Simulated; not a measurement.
Geometry optimisation, RKS CAM-B3LYP/STO-3G.

The input (input.yaml):

```yaml
crystal:
  periodic: [false, false, false]
  atoms:
    - { symbol: C, position_ang: [1.7212, -1.9068, -0.1371] }
    - { symbol: C, position_ang: [1.2634, -0.7401, -1.0953] }
    - { symbol: C, position_ang: [0.4615, 0.402, -0.4345] }
    - { symbol: F, position_ang: [0.26473, 1.35445, -1.49371] }
    - { symbol: Si, position_ang: [1.14497, 1.19334, 1.06471] }
    - { symbol: Si, position_ang: [-0.36099, 2.83308, 1.74036] }
    - { symbol: H, position_ang: [2.3205, -2.5883, -0.6765] }
    - { symbol: H, position_ang: [0.8407, -2.3776, 0.2373] }
    - { symbol: H, position_ang: [2.2582, -1.4608, 0.7373] }
    - { symbol: H, position_ang: [2.1914, -0.3164, -1.4925] }
    - { symbol: H, position_ang: [0.6821, -1.1518, -1.9098] }
    - { symbol: H, position_ang: [-0.53805, 0.03631, -0.25322] }
    - { symbol: H, position_ang: [2.46702, 1.80551, 0.87219] }
    - { symbol: H, position_ang: [1.30031, 0.21412, 2.15776] }
    - { symbol: H, position_ang: [-1.67242, 2.2237, 1.95527] }
    - { symbol: H, position_ang: [0.06844, 3.45898, 3.01672] }
    - { symbol: H, position_ang: [-0.49797, 3.92553, 0.72561] }
basis:
  gaussian: { orbitals: STO-3G }
hamiltonian:
  xc: cam_b3lyp
relax:
  f_tol: 0.015
  max_steps: 40
output:
  orbitals: {}
```

Launched with:

```bash
$ dft run input.yaml --threads 1 --pin off --max-ram 2048MiB --backend cpu --events-out ev --progress --plain --runs-dir out
```

**Question.** Where does it end, and by what steps?

**Answer.** The run converged. The force dipped under the threshold on the way, but the program's further checks kept it going. Limits of this set-up: minimal basis. After 14 steps the energy has fallen by 0.539 eV; F4 moved furthest, 0.53 Å.

```
step  energy less start (eV)  largest force component (eV/Å)  accepted
   0                  0.0000                           3.179       yes
   1                 -0.4620                           0.998       yes
   2                 -0.5097                           0.307       yes
   3                 -0.5301                           0.130       yes
   4                 -0.5345                           0.118       yes
   5                 -0.5370                           0.033       yes
   6                 -0.5374                           0.006       yes
   7                 -0.5378                           0.034       yes
   8                 -0.5381                           0.039       yes
   9                 -0.5382                           0.045       yes
  10                 -0.5386                           0.034       yes
  11                 -0.5387                           0.021       yes
  12                 -0.5389                           0.008       yes
  13                 -0.5390                           0.006       yes
  14                 -0.5390                           0.008       yes
```

```xyz
17
Properties=species:S:1:pos:R:3
C 1.788 -1.846 -0.215
C 1.349 -0.651 -1.096
C 0.287 0.268 -0.388
F -0.212 1.200 -1.329
Si 0.974 1.139 1.175
Si -0.255 2.946 1.694
H 2.487 -2.489 -0.765
H 0.920 -2.452 0.075
H 2.288 -1.501 0.699
H 2.230 -0.051 -1.371
H 0.907 -1.031 -2.030
H -0.553 -0.395 -0.077
H 2.347 1.503 0.934
H 0.962 0.188 2.256
H -1.631 2.588 1.911
H 0.235 3.562 2.898
H -0.209 3.927 0.644
```

The run took 66 s on 1 thread of Arm Neoverse V2 (shared host), peak memory 0.15 GiB.
